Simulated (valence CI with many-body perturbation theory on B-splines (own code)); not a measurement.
# Ts110+: electric-dipole lines

Method: configuration interaction combined with many-body perturbation theory (CI+MBPT): five valence electrons over a frozen Dirac-Fock core [He], radial functions for each j: 11 s, 11 p, 10 d, 8 f, 5 g, 2 h, with the one-electron correlation potential Σ1 (screened to all orders), the two-electron term Σ2, the three-electron term Σ3, Breit, model QED; selected single and double excitations, second order for the rest, scaled by the run's own slope (own B-spline code, finite nucleus).

No measured spectrum was set against this ion. As an estimate, large intervals hold to a few tenths of a per cent, small ones and those within an open d or f shell to about a per cent. Among the levels kept, up to 5200 cm⁻¹ of a level comes from second order outside the variational space, and about a tenth of that is noise between levels of different J, which matters for small intervals. The start configuration was taken from a lighter ion of the sequence.

Lines 101 to 150 of 600 in falling wavelength, among levels below 41046 eV, chosen from the strongest by gf and those to the six lowest levels. Wavelengths and rates use the calculated energies. Electric multipoles are in the length gauge with retardation, E1 and E2 with the static RPA response of the core. Weak lines are less certain than strong ones. Lines between different terms over intervals too small for the method are left out, as are lines whose strength nearly cancels. The highest levels of a list are the least certain.

Levels are named by their leading jj configuration (3d3/2^4 stands for four electrons in 3d with j = 3/2), which in mixed levels can hold well under half, so a name can repeat and another be missing. Letters in brackets count levels of one name in rising energy.

| λ vac (nm) | Upper | Lower | A (s⁻¹) | S (a.u.) with core polarisation | S without |
| --- | --- | --- | --- | --- | --- |
| 1.815 | (2s 2p1/2^2 2p3/2 3p1/2) J=3/2 [b] | (2s^2 2p1/2 2p3/2 3p1/2) J=5/2 | 8.58e+10 | 1.01e-03 | 1.01e-03 |
| 1.760 | (2s 2p1/2^2 2p3/2 3s) J=3/2 [b] | (2s^2 2p1/2 2p3/2 3s) J=5/2 | 4.46e+10 | 4.80e-04 | 4.81e-04 |
| 1.628 | (2s 2p1/2^2 2p3/2^2) J=3/2 | (2s^2 2p1/2 2p3/2^2) J=5/2 | 1.05e+11 | 8.93e-04 | 8.94e-04 |
| 1.613 | (2s 2p1/2^2 2p3/2^2) J=3/2 | (2s^2 2p1/2 2p3/2^2) J=3/2 | 2.75e+10 | 2.28e-04 | 2.28e-04 |
| 1.601 | (2s 2p1/2^2 2p3/2 3d5/2) J=3/2 [a] | (2s 2p1/2^2 2p3/2 3p3/2) J=3/2 [b] | 4.52e+10 | 3.66e-04 | 3.66e-04 |
| 1.568 | (2p1/2^2 2p3/2^3) J=3/2 | (2s 2p1/2 2p3/2^3) J=5/2 | 1.80e+11 | 1.37e-03 | 1.37e-03 |
| 1.548 | (2s 2p1/2^2 2p3/2 3d5/2) J=1/2 | (2s 2p1/2^2 2p3/2 3p3/2) J=1/2 [b] | 1.34e+11 | 4.92e-04 | 4.92e-04 |
| 1.513 | (2p1/2^2 2p3/2^3) J=3/2 | (2s 2p1/2 2p3/2^3) J=3/2 [a] | 4.08e+10 | 2.79e-04 | 2.80e-04 |
| 1.441 | (2s 2p1/2^2 2p3/2 3d5/2) J=7/2 [b] | (2s^2 2p1/2^2 6d5/2) J=5/2 | 6.00e+10 | 7.09e-04 | 7.09e-04 |
| 1.390 | (2s^2 2p1/2^2 5d3/2) J=3/2 | (2s^2 2p1/2^2 5p1/2) J=1/2 | 1.92e+13 | 1.02e-01 | 1.02e-01 |
| 1.383 | (2s^2 2p1/2^2 5p3/2) J=3/2 | (2s^2 2p1/2^2 5s) J=1/2 | 2.00e+13 | 1.04e-01 | 1.04e-01 |
| 1.352 | (2s^2 2p1/2 2p3/2 3d5/2) J=3/2 [b] | (2s^2 2p1/2 2p3/2 3p3/2) J=1/2 [b] | 1.20e+12 | 5.83e-03 | 5.83e-03 |
| 1.347 | (2s^2 2p1/2 2p3/2 3d5/2) J=1/2 | (2s^2 2p1/2 2p3/2 3p3/2) J=1/2 [b] | 1.39e+12 | 3.35e-03 | 3.35e-03 |
| 1.346 | (2s^2 2p1/2 2p3/2 3d5/2) J=3/2 [a] | (2s^2 2p1/2 2p3/2 3p3/2) J=5/2 [b] | 9.39e+10 | 4.52e-04 | 4.52e-04 |
| 1.346 | (2s^2 2p1/2 2p3/2 3d5/2) J=5/2 [a] | (2s^2 2p1/2 2p3/2 3p3/2) J=5/2 [b] | 7.13e+11 | 5.15e-03 | 5.15e-03 |
| 1.345 | (2s^2 2p1/2 2p3/2 3d5/2) J=3/2 [a] | (2s^2 2p1/2 2p3/2 3p3/2) J=3/2 [b] | 8.75e+11 | 4.21e-03 | 4.21e-03 |
| 1.345 | (2s^2 2p1/2 2p3/2 3d5/2) J=5/2 [a] | (2s^2 2p1/2 2p3/2 3p3/2) J=3/2 [b] | 1.04e+11 | 7.50e-04 | 7.50e-04 |
| 1.336 | (2s 2p1/2^2 2p3/2 3d5/2) J=5/2 [a] | (2s 2p1/2^2 2p3/2 3p3/2) J=5/2 [a] | 1.03e+12 | 7.25e-03 | 7.25e-03 |
| 1.331 | (2s 2p1/2^2 2p3/2 3d5/2) J=7/2 [a] | (2s 2p1/2^2 2p3/2 3p3/2) J=5/2 [a] | 2.01e+12 | 1.87e-02 | 1.87e-02 |
| 1.326 | (2s 2p1/2^2 2p3/2 3d5/2) J=3/2 [a] | (2s 2p1/2^2 2p3/2 3p3/2) J=1/2 [a] | 9.12e+11 | 4.20e-03 | 4.20e-03 |
| 1.323 | (2s 2p1/2^2 2p3/2 3d5/2) J=5/2 [b] | (2s 2p1/2^2 2p3/2 3p3/2) J=3/2 [b] | 2.21e+12 | 1.51e-02 | 1.51e-02 |
| 1.320 | (2s 2p1/2^2 2p3/2 3d5/2) J=3/2 [b] | (2s 2p1/2^2 2p3/2 3p3/2) J=1/2 [b] | 1.84e+12 | 8.35e-03 | 8.35e-03 |
| 1.316 | (2s^2 2p1/2 2p3/2 3d5/2) J=5/2 [b] | (2s^2 2p1/2 2p3/2 3p3/2) J=5/2 [b] | 3.04e+11 | 2.05e-03 | 2.05e-03 |
| 1.316 | (2s^2 2p1/2 2p3/2 3d5/2) J=5/2 [b] | (2s^2 2p1/2 2p3/2 3p3/2) J=3/2 [b] | 1.96e+12 | 1.32e-02 | 1.32e-02 |
| 1.313 | (2s^2 2p1/2 2p3/2 3d5/2) J=7/2 [b] | (2s^2 2p1/2 2p3/2 3p3/2) J=5/2 [b] | 2.15e+12 | 1.92e-02 | 1.92e-02 |
| 1.312 | (2s^2 2p1/2^2 3d5/2) J=5/2 | (2s^2 2p1/2^2 3p3/2) J=3/2 | 2.72e+12 | 1.82e-02 | 1.82e-02 |
| 1.310 | (2s 2p1/2^2 2p3/2 3d5/2) J=9/2 | (2s 2p1/2^2 2p3/2 3p3/2) J=7/2 | 2.68e+12 | 2.98e-02 | 2.98e-02 |
| 1.310 | (2s 2p1/2^2 2p3/2 3d5/2) J=3/2 [b] | (2s 2p1/2^2 2p3/2 3p3/2) J=3/2 [b] | 5.82e+11 | 2.58e-03 | 2.58e-03 |
| 1.309 | (2s^2 2p1/2^2 7p1/2) J=1/2 | (2s 2p1/2^2 2p3/2 3p3/2) J=3/2 [b] | 1.56e+11 | 3.45e-04 | 3.45e-04 |
| 1.306 | (2s 2p1/2^2 2p3/2 3d5/2) J=7/2 [b] | (2s 2p1/2^2 2p3/2 3p3/2) J=5/2 [b] | 2.71e+12 | 2.38e-02 | 2.38e-02 |
| 1.304 | (2s 2p1/2^2 2p3/2 3d5/2) J=3/2 [a] | (2s 2p1/2^2 2p3/2 3p3/2) J=5/2 [a] | 2.50e+11 | 1.09e-03 | 1.09e-03 |
| 1.295 | (2s^2 2p1/2 2p3/2 3d5/2) J=7/2 [a] | (2s^2 2p1/2 2p3/2 3p3/2) J=7/2 | 9.02e+10 | 7.74e-04 | 7.74e-04 |
| 1.294 | (2s^2 2p1/2 2p3/2 3d5/2) J=7/2 [a] | (2s^2 2p1/2 2p3/2 3p3/2) J=5/2 [a] | 2.78e+12 | 2.38e-02 | 2.38e-02 |
| 1.289 | (2s 2p1/2^2 2p3/2 3d5/2) J=5/2 [a] | (2s 2p1/2^2 2p3/2 3p3/2) J=3/2 [a] | 1.60e+12 | 1.02e-02 | 1.02e-02 |
| 1.289 | (2s^2 2p1/2 2p3/2 3d5/2) J=9/2 | (2s^2 2p1/2 2p3/2 3p3/2) J=7/2 | 2.84e+12 | 3.01e-02 | 3.01e-02 |
| 1.280 | (2s 2p1/2^2 2p3/2 3d5/2) J=1/2 | (2s 2p1/2^2 2p3/2 3p3/2) J=1/2 [a] | 2.14e+12 | 4.43e-03 | 4.43e-03 |
| 1.274 | (2s^2 2p1/2 2p3/2 3d5/2) J=3/2 [b] | (2s^2 2p1/2 2p3/2 3p3/2) J=5/2 [b] | 1.48e+11 | 6.06e-04 | 6.06e-04 |
| 1.273 | (2s 2p1/2^2 2p3/2 3d5/2) J=5/2 [b] | (2s 2p1/2^2 2p3/2 3p3/2) J=5/2 [b] | 4.36e+11 | 2.66e-03 | 2.66e-03 |
| 1.270 | (2s^2 2p1/2 2p3/2 3d5/2) J=1/2 | (2s^2 2p1/2 2p3/2 3p3/2) J=3/2 [b] | 1.89e+11 | 3.81e-04 | 3.81e-04 |
| 1.267 | (2s^2 2p1/2 2p3/2 3d5/2) J=3/2 [a] | (2s^2 2p1/2 2p3/2 3p3/2) J=3/2 [a] | 1.94e+11 | 7.78e-04 | 7.78e-04 |
| 1.266 | (2s^2 2p1/2 2p3/2 3d5/2) J=5/2 [a] | (2s^2 2p1/2 2p3/2 3p3/2) J=3/2 [a] | 1.93e+12 | 1.16e-02 | 1.16e-02 |
| 1.266 | (2s^2 2p1/2 2p3/2 3d5/2) J=3/2 [a] | (2s^2 2p1/2 2p3/2 3p3/2) J=1/2 [a] | 1.66e+12 | 6.67e-03 | 6.67e-03 |
| 1.263 | (2s^2 2p1/2 2p3/2 3d5/2) J=5/2 [a] | (2s^2 2p1/2 2p3/2 3p3/2) J=7/2 | 5.18e+10 | 3.09e-04 | 3.09e-04 |
| 1.262 | (2s^2 2p1/2 2p3/2 3d5/2) J=3/2 [a] | (2s^2 2p1/2 2p3/2 3p3/2) J=5/2 [a] | 5.60e+10 | 2.22e-04 | 2.22e-04 |
| 1.261 | (2s^2 2p1/2 2p3/2 3d5/2) J=5/2 [a] | (2s^2 2p1/2 2p3/2 3p3/2) J=5/2 [a] | 4.14e+10 | 2.46e-04 | 2.46e-04 |
| 1.260 | (2s 2p1/2^2 2p3/2 3d5/2) J=3/2 [a] | (2s 2p1/2^2 2p3/2 3p3/2) J=3/2 [a] | 1.62e+12 | 6.41e-03 | 6.41e-03 |
| 1.253 | (2s 2p1/2^2 2p3/2 3d5/2) J=5/2 [a] | (2s 2p1/2^2 2p3/2 3p3/2) J=7/2 | 9.12e+10 | 5.32e-04 | 5.32e-04 |
| 1.249 | (2s 2p1/2^2 2p3/2 3d5/2) J=7/2 [a] | (2s 2p1/2^2 2p3/2 3p3/2) J=7/2 | 6.93e+11 | 5.33e-03 | 5.33e-03 |
| 1.242 | (2s^2 2p1/2^2 7p1/2) J=1/2 | (2s^2 2p1/2^2 6d3/2) J=3/2 | 2.84e+13 | 5.36e-02 | 5.36e-02 |
| 1.237 | (2s^2 2p1/2 2p3/2 3d5/2) J=5/2 [b] | (2s^2 2p1/2 2p3/2 3p3/2) J=7/2 | 4.67e+10 | 2.62e-04 | 2.62e-04 |

Cost: the run behind this needed 62 s (wall time) on one thread of Intel Xeon Platinum 8488C (Sapphire Rapids). The host was shared with other jobs, which can slow a run.
